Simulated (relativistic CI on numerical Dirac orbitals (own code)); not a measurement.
Forbidden lines of Rn XVIII

Calculated at this level of theory: Dirac-Coulomb-Breit CI, orbitals from a KLI potential per configuration, QED by a radiative potential, unscaled Slater integrals (own radial code, finite nucleus).

CI space (outside the closed core [Kr] 4d10 4f14): 5s²5p⁶5d, 5s²5p⁶5f, 5s²5p⁵5d², 5s²5p⁶6s, 5s²5p⁶5g, 5s5p⁶5d², 5s²5p⁶6p, 5s²5p⁵5d5f, 5s²5p⁶6d, 5s²5p⁵5d5g, 5s5p⁶5d5f, 5s²5p⁵5d6s, 5s²5p⁶7s, 5p⁶5d³, 5p⁵5d⁴. Double excitations out of closed p, d and f shells are left out; levels of such configurations are missing from the list, as are those of other unlisted configurations, and high levels can miss mixing partners. These lack a partner that the ground configuration has and come out too high: 5s²5p⁵5d5f, 5s²5p⁵5d5g, 5s²5p⁵5d6s.

```tsv
λ vac (nm)	Lower	Upper	Type	A (s⁻¹)	gf	Branching (%)
13.224	5s²5p⁵5d² ²H°11/2 [21]	5s²5p⁵5d5f ⁴I15/2 [96]	M2	2.39e+03	1.00e-07	85.3
14.134	5s²5p⁶5d ²D5/2 [2]	5s²5p⁵5d² ²G°9/2 [25]	M2	7.13e+02	2.13e-08	18.0
14.210	5s²5p⁵5d² ⁴D°5/2 [7]	5s²5p⁵5d6s ⁴F°9/2 [63]	E2	8.01e+05	2.43e-05	9.1
14.464	5s²5p⁵5d² ⁴D°7/2 [9]	5s²5p⁵5d6s ⁴F°9/2 [63]	E2	1.40e+06	4.38e-05	15.9
14.470	5s²5p⁵5d² ⁴G°9/2 [10]	5s²5p⁵5d6s ⁴F°9/2 [63]	E2	1.47e+06	4.63e-05	16.7
14.537	5s²5p⁶5d ²D3/2 [1]	5s²5p⁶6s ²S1/2 [11]	E2	4.66e+06	2.95e-05	46.5
14.700	5s²5p⁵5d² ⁴P°5/2 [13]	5s²5p⁵5d6s ⁴F°9/2 [63]	E2	4.37e+05	1.42e-05	5.0
14.772	5s²5p⁵5d² ⁴G°11/2 [14]	5s²5p⁵5d6s ⁴F°9/2 [63]	E2	2.35e+06	7.68e-05	26.7
15.537	5s²5p⁵5d² ²G°9/2 [20]	5s²5p⁵5d6s ⁴F°9/2 [63]	E2	2.01e+05	7.28e-06	2.3
15.697	5s²5p⁶5d ²D5/2 [2]	5s²5p⁶6s ²S1/2 [11]	E2	5.35e+06	3.95e-05	53.4
15.738	5s²5p⁵5d² ²H°11/2 [21]	5s²5p⁵5d6s ⁴F°9/2 [63]	E2	1.36e+06	5.05e-05	15.4
16.000	5s²5p⁵5d² ²F°7/2 [23]	5s²5p⁵5d6s ⁴F°9/2 [63]	E2	2.52e+05	9.66e-06	2.9
16.282	5s²5p⁵5d² ²G°9/2 [25]	5s²5p⁵5d6s ⁴F°9/2 [63]	E2	1.90e+05	7.57e-06	2.2
30.074	5s²5p⁵5d² ²H°11/2 [21]	5s²5p⁵5d² ²G°9/2 [46]	E2	1.65e+04	2.24e-06	2.8
30.074	5s²5p⁵5d² ²H°11/2 [21]	5s²5p⁵5d² ²G°9/2 [46]	M1	3.24e+05	4.39e-05	54.5
30.964	5s²5p⁵5d² ⁴G°11/2 [14]	5s²5p⁵5d² ²H°9/2 [42]	E2	1.31e+04	1.89e-06	2.4
30.964	5s²5p⁵5d² ⁴G°11/2 [14]	5s²5p⁵5d² ²H°9/2 [42]	M1	3.10e+05	4.45e-05	55.9
31.724	5s²5p⁵5d² ²G°7/2 [15]	5s²5p⁵5d² ²H°9/2 [42]	M1	2.08e+04	3.14e-06	3.8
32.125	5s²5p⁵5d² ²G°9/2 [25]	5s²5p⁵5d² ²G°9/2 [46]	E2	1.55e+04	2.40e-06	2.6
32.125	5s²5p⁵5d² ²G°9/2 [25]	5s²5p⁵5d² ²G°9/2 [46]	M1	1.47e+05	2.28e-05	24.8
33.421	5s²5p⁵5d² ²F°7/2 [17]	5s²5p⁵5d² ²H°9/2 [42]	M1	2.33e+04	3.90e-06	4.2
34.525	5s²5p⁵5d² ²G°9/2 [20]	5s²5p⁵5d² ²H°9/2 [42]	M1	1.24e+05	2.21e-05	22.3
36.331	5s²5p⁵5d² ²F°7/2 [28]	5s²5p⁵5d² ²G°9/2 [46]	M1	2.59e+04	5.12e-06	4.4
129.53	5s²5p⁵5d² ⁴D°7/2 [9]	5s²5p⁵5d² ²G°9/2 [25]	M1	8.26e+02	2.08e-06	20.9
130.03	5s²5p⁵5d² ⁴G°9/2 [10]	5s²5p⁵5d² ²G°9/2 [25]	M1	7.08e+02	1.79e-06	17.9
179.60	5s²5p⁵5d² ⁴G°9/2 [10]	5s²5p⁵5d² ²H°11/2 [21]	M1	1.35e+03	7.85e-06	70.1
181.74	5s²5p⁵5d² ²G°7/2 [15]	5s²5p⁵5d² ²G°9/2 [25]	M1	1.10e+03	5.44e-06	27.8
196.76	5s²5p⁶5d ²D3/2 [1]	5s²5p⁶5d ²D5/2 [2]	M1	1.41e+03	4.91e-06	99.9
240.70	5s²5p⁵5d² ⁴G°11/2 [14]	5s²5p⁵5d² ²H°11/2 [21]	M1	5.55e+02	5.79e-06	28.8
314.57	5s²5p⁵5d² ⁴G°7/2 [6]	5s²5p⁵5d² ⁴G°9/2 [10]	M1	7.39e+02	1.10e-05	98.4
```

Terms are leading LS components. Brackets give the number of a level in order of energy, since labels repeat. The list gives strong lines, with weight on those to low levels, among the lowest 200 of 566 levels, so that lines to higher ones, which can be the strongest, are missing. Levels whose partners in the same complex of configurations lie outside the list can be far off, and so can their lines. Rates are taken at the computed energies, electric ones in the length gauge.

At this charge energies of transitions that change n are usually good to better than 1 %, and those within a shell (Δn = 0) to a few per cent.

LS names give the leading component of a level, which can be under half, so a name can repeat, a term be missing and a line seem to break the LS rules.

The run behind this needed 0.98 s (wall time) on one thread of Intel Xeon 6975P-C (Granite Rapids). The host was shared with other jobs.
